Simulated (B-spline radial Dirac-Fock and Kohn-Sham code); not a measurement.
Calculated with an atomic code on a B-spline grid, using multi-electron Dirac-Fock with separately optimised hole states, Breit and Lamb-shift corrections added in first order. Electron correlation is not included.

Question: Identify the element and charge state from the binding energies below (tabulated ground configuration; the least bound level is included).

```
level  binding energy (eV)
    K              78084.2
   L1              17059.6
   L3              14968.0
   M1               6602.6
   M2               6375.2
   M3               5982.8
 M4,5               5664.6
```

Answer: Os⁵⁷⁺: Z = 76 with 19 electrons, [Ar] 3d1. The hydrogen-like estimate √(E/Ry) = 75.8 for the K level lies 0.2 below Z (screening lowers it, relativity raises it); the outermost level, at 5664.6 eV, fixes the charge.

Question: Identify the element and charge state from the binding energies below (tabulated ground configuration; the least bound level is included).

| level | binding energy (eV) |
| --- | --- |
| M4 | 4941.9 |
| N1 | 2268.8 |
| N2 | 2078.1 |
| N5 | 1382.3 |
| O2 | 767.8 |
| O4 | 550.8 |
| O5 | 536.1 |

Answer: Cf²⁰⁺: Z = 98 with 78 electrons, [Xe] 4f14 5d10.

Question: Identify the element and charge state from the binding energies below (tabulated ground configuration; the least bound level is included).

| level | binding energy (eV) |
| --- | --- |
| 1s | 160332.2 |
| 2s | 34497.9 |
| 3p1/2 | 11165.7 |
| 3p3/2 | 9421.8 |
| 4s | 5313.5 |
| 4p3/2 | 4528.7 |
| 4d | 4158.1 |

Answer: Rf⁶¹⁺: Z = 104 with 43 electrons, [Kr] 4d7. The hydrogen-like estimate √(E/Ry) = 108.6 for the K level lies 4.6 above Z (screening lowers it, relativity raises it); the outermost level, at 4158.1 eV, fixes the charge.
